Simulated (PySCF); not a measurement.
The multiplicity was assumed; other spin states weren't computed. def2 core potentials replace the inner electrons of In.

Excitations are Tamm–Dancoff values on a coarser integration grid. The basis has no diffuse functions, so Rydberg states are missing or too high.

In4O6 (charge 0, multiplicity 1)

Computed with ωB97X-D3(BJ)/def2-SVP // B3LYP-D3(BJ)/def2-SVP (PySCF).

```
Property                                                                      Value
-------------------------------------------  --------------------------------------
HOMO                                                                      -10.01 eV
dipole moment                                                                0.00 D
LUMO                                                                       -2.71 eV
HOMO–LUMO gap                                                               7.30 eV
S1 excitation (TDA)                                                         2.71 eV
S1 oscillator strength                                                        0.000
brightest of the four lowest singlets (TDA)                                 3.03 eV
total energy                                                          -1211.8748 Ha
cost                                         about 28 core-minutes (a rough figure)
```

Bonded distances (Å): In1–In2 3.170, In1–In3 3.170, In1–In4 3.170, In1–O5 2.050, In1–O6 2.050, In1–O7 2.050, In2–In3 3.170, In2–In4 3.170, In2–O5 2.050, In2–O9 2.050, In2–O10 2.050, In3–In4 3.170, In3–O6 2.050, In3–O8 2.050, In3–O10 2.050, In4–O7 2.050, In4–O8 2.050, In4–O9 2.050. Angles (°): In2–In1–In3 60.0, In2–In1–In4 60.0, In2–In1–O5 39.4, In2–In1–O6 93.5, In2–In1–O7 93.5, In3–In1–In4 60.0, In3–In1–O5 93.5, In3–In1–O6 39.4, In3–In1–O7 93.5, In4–In1–O5 93.5, In4–In1–O6 93.5, In4–In1–O7 39.4, O5–In1–O6 113.2, O5–In1–O7 113.2, O6–In1–O7 113.2, In1–In2–In3 60.0, In1–In2–In4 60.0, In1–In2–O5 39.4, In1–In2–O9 93.5, In1–In2–O10 93.5, In3–In2–In4 60.0, In3–In2–O5 93.5, In3–In2–O9 93.5, In3–In2–O10 39.4, In4–In2–O5 93.5, In4–In2–O9 39.4, In4–In2–O10 93.5, O5–In2–O9 113.2, O5–In2–O10 113.2, O9–In2–O10 113.2, In1–In3–In2 60.0, In1–In3–In4 60.0, In1–In3–O6 39.4, In1–In3–O8 93.5, In1–In3–O10 93.5, In2–In3–In4 60.0, In2–In3–O6 93.5, In2–In3–O8 93.5, In2–In3–O10 39.4, In4–In3–O6 93.5, In4–In3–O8 39.4, In4–In3–O10 93.5, O6–In3–O8 113.2, O6–In3–O10 113.2, O8–In3–O10 113.2, In1–In4–In2 60.0, In1–In4–In3 60.0, In1–In4–O7 39.4, In1–In4–O8 93.5, In1–In4–O9 93.5, In2–In4–In3 60.0, In2–In4–O7 93.5, In2–In4–O8 93.5, In2–In4–O9 39.4, In3–In4–O7 93.5, In3–In4–O8 39.4, In3–In4–O9 93.5, O7–In4–O8 113.2, O7–In4–O9 113.2, O8–In4–O9 113.2, In1–O5–In2 101.3, In1–O6–In3 101.3, In1–O7–In4 101.3, In3–O8–In4 101.3, In2–O9–In4 101.3, In2–O10–In3 101.3.
